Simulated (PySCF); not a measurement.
# Th(NC)4 at several levels of theory

Computed with PySCF 2.14.0 (density fitting, no spin-orbit coupling) at the geometry relaxed with PBE:

```xyz
9
Th(NC)4 (singlet)
Th    0.0000    0.0000    0.0000
N     1.3177    1.3177    1.3177
C     2.0122    2.0122    2.0122
N    -1.3177   -1.3177    1.3177
C    -2.0122   -2.0122    2.0122
N     1.3177   -1.3177   -1.3177
C     2.0122   -2.0122   -2.0122
N    -1.3177    1.3177   -1.3177
C    -2.0122    2.0122   -2.0122
```

| level | basis | state | HOMO (eV) | gap (eV) | charge on Th1 (e) | population of f-type functions on Th1 (core shells left out) | dipole about the centre of mass (D) | largest force component (eV/Å) |
| --- | --- | --- | --- | --- | --- | --- | --- | --- |
| PBE | Th Stuttgart RSC 1997 with ECP60, N def2-SVP, C def2-SVP | singlet | -7.80 | 3.34 | 1.46 | 0.65 | 0.00 | 0.00 |
| BLYP | the same | singlet | -7.68 | 3.34 | 1.34 | 0.67 | 0.00 | 0.17 |
| PBE | Th Stuttgart RSC 1997 with ECP60, N def2-TZVP, C def2-TZVP | singlet | -7.93 | 3.47 | 1.81 | 0.56 | 0.00 | 0.47 |

Charges are Mulliken's, which hang on the basis. The relaxation used the grid (50, 194), these runs (75, 302) or, all-electron (x2c bases, spin-free X2C Hamiltonian), (99, 590).

A further run in the first row's basis gives HOMO (eV) -9.41, gap (eV) 6.27, charge on Th1 (e) 1.76, population of f-type functions on Th1 (core shells left out) 0.55, dipole about the centre of mass (D) 0.00, largest force component (eV/Å) 0.77. Which level was it?
A. PBE0
B. r2SCAN
C. revPBE

A. The others give HOMO -7.75 eV (revPBE); -8.22 eV (r2SCAN).

In the first row's basis the gap widens with exact exchange: 3.3 to 4.1 eV for BLYP, PBE, revPBE, r2SCAN (none); 6.3 eV for PBE0 (a fixed share).

No other spin state of this charge was computed.

Run times: 6 timed runs behind this (inputs of 9 atoms) took 10 to 28 s of wall time each (median 14 s), on 4 threads of Arm Neoverse V2. The hosts were shared, so the times are rough.
